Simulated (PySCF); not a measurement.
An unknown gives this computed stick spectrum. Level of theory: PySCF 2.14.0, density-fitted response routines, TDDFT PBE0/def2-SVPD, vertical, gas phase, core orbitals frozen in the response. Geometries: GFN2-xTB, one conformer each.

```json
{"state": "S1", "E (eV)": "7.90", "f": "0.0088", "main configurations (H = HOMO, L = LUMO)": "H→L (89%)"}
{"state": "S2", "E (eV)": "7.97", "f": "0.0065", "main configurations (H = HOMO, L = LUMO)": "H→L+1 (58%), H→L+3 (18%), H→L+2 (12%)"}
{"state": "S3", "E (eV)": "8.15", "f": "0.0099", "main configurations (H = HOMO, L = LUMO)": "H→L+3 (68%), H→L+1 (26%)"}
{"state": "S4", "E (eV)": "8.27", "f": "0.0044", "main configurations (H = HOMO, L = LUMO)": "H→L+2 (79%), H→L+1 (11%)"}
{"state": "S5", "E (eV)": "8.37", "f": "0.0068", "main configurations (H = HOMO, L = LUMO)": "H-1→L (92%)"}
{"state": "S6", "E (eV)": "8.49", "f": "0.038", "main configurations (H = HOMO, L = LUMO)": "H-1→L+1 (84%), H-1→L+2 (12%)"}
```

Problem. Which candidate is it? All have the formula C5H9FO.
A. `C/C=C(/CF)OC`
B. `CC(C)(C)C(=O)F`
C. `COC(F)=C(C)C`
D. `F[C@H](C)[C@H]1O[C@@H]1C`

Solution. D. Its S1, at 7.90 eV, is the highest among the candidates; the nearest of the others has S1 at 6.03 eV. S1 is HOMO→LUMO (89%). Löwdin shares by element: HOMO oxygen 60%, carbon 21% or more (atoms not listed hold the other 18%); LUMO carbon 44% or more (atoms not listed hold the other 56%). At the same level the other candidates give, for their lowest levels:
- `COC(F)=C(C)C`: 5.76 eV (f 0.006); 6.48 eV (f 0.054); 6.80 eV (f 0.008); 7.01 eV (f 0.266); 7.17 eV (f 0.212); T1 4.37 eV; HOMO -6.29, LUMO 0.59 eV
- `CC(C)(C)C(=O)F`: 6.00 eV (f 0.003); 8.07 eV (f 0.003); 8.19 eV (f 0.017); 8.22 eV (f 0.044); 8.33 eV (f 0.004); T1 5.37 eV; HOMO -8.82, LUMO -0.46 eV
- `C/C=C(/CF)OC`: 6.03 eV (f 0.126); 6.34 eV (f 0.205); 6.65 eV (f 0.029); 6.88 eV (f 0.020); 7.47 eV (f 0.010); T1 3.94 eV; HOMO -6.54, LUMO 0.19 eV

The values belong to the conformer `[CH3:1][C@@H:2]([F:3])[C@H:4]1[O:5][C@@H:6]1[CH3:7]`: C1–C2–C4–O5 83°.
Triplets come from the Tamm–Dancoff approximation.

Timing: 4 timed runs behind this (TDDFT PBE0/def2-SVPD; inputs of 16 atoms) took 41 to 74 s of wall time each, on one thread of Arm Neoverse N1 or Arm Neoverse V1 (where recorded). Some hosts were shared with other jobs, which can slow a run.
